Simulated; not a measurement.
Results of a calculation; reference values are marked as such.
Au IV, 76 electrons, occupied as [Kr] 4d10 4f14 5s1 5p6 5d8 6s1 (not the ground configuration). Code: a radial shooting solver on a logarithmic mesh with Libxc functionals. Model: scalar-relativistic Kohn-Sham, PBEsol, spin-polarised, spherical densities, point nucleus; open shells are filled with parallel spins first (spin-orbit coupling, left out, can overturn this in heavy ions).

Local quantities along the radius. ELF = 1/(1 + alpha^2) is the electron localisation function; alpha = (tau - tau_W)/tau_unif compares the Pauli kinetic energy density with that of the uniform gas (summed over spins). tau is taken from the large components.

```
   r/bohr * ELF (the largest magnitude, 0.999, reaches the edge; | marks zero)
0.0009847 |                                                      *
 0.001146 |                                                      *
 0.001324 |                                                      *
 0.001541 |                                                      *
  0.00178 |                                                      *
 0.002072 |                                                      *
 0.002393 |                                                      *
 0.002786 |                                                      *
 0.003217 |                                                      *
 0.003745 |                                                      *
 0.004326 |                                                      *
 0.005036 |                                                      *
 0.005816 |                                                      *
  0.00677 |                                                     *
 0.007819 |                                                     *
 0.009103 |                                                    *
  0.01051 |                                                   *
  0.01224 |                                               *
  0.01413 |                                         *
  0.01632 |                                 *
    0.019 |                        *
  0.02195 |                   *
  0.02555 |                 *
   0.0295 |                     *
  0.03435 |                            *
  0.03967 |                                   *
  0.04618 |                                       *
  0.05333 |                                        *
  0.06209 |                                    *
   0.0717 |                            *
  0.08348 |                    *
   0.0964 |                  *
   0.1122 |                        *
   0.1296 |                                 *
   0.1509 |                                      *
   0.1743 |                                     *
   0.2029 |                            *
   0.2343 |                 *
   0.2727 |                *
    0.315 |                          *
   0.3638 |                                    *
   0.4235 |                                       *
   0.4891 |                                   *
   0.5694 |                          *
   0.6576 |                 *
   0.7655 |                *
   0.8841 |                       *
    1.029 |                               *
    1.189 |                                 *
    1.384 |                              *
    1.598 |                         *
     1.86 |                    *
    2.149 |                *
    2.501 |             *
    2.889 |          *
    3.363 |      *
    3.884 |   *
    4.521 | *
    5.222 *
    6.079 *
```

On this mesh the ELF has minima near r = 0.026, 0.096, 0.27, 0.77 bohr, which separate the shells, and maxima near 0.053 (0.74), 0.15 (0.71), 0.42 (0.72), 1.2 (0.62).

Self-consistent cycle (total energy in hartree, residual of the potential): 1: -18971.18232, 2e+01; 2: -18994.83695, 9e+00; 3: -19000.17019, 1e+00; 4: -19000.03936, 1e+00; 5: -19000.13668, 6e-02; 6: -19000.14259, 4e-02; 7: -19000.14274, 2e-02; 8: -19000.14283, 3e-03; 9: -19000.14283, 4e-05; 10: -19000.14283, 3e-05; 11: -19000.14283, 2e-05; 12: -19000.14283, 1e-06; 13: -19000.14283, 2e-08.

Timing: the run behind this took 0.32 s of wall time on one thread of Arm Neoverse V2. The host was shared with other jobs.
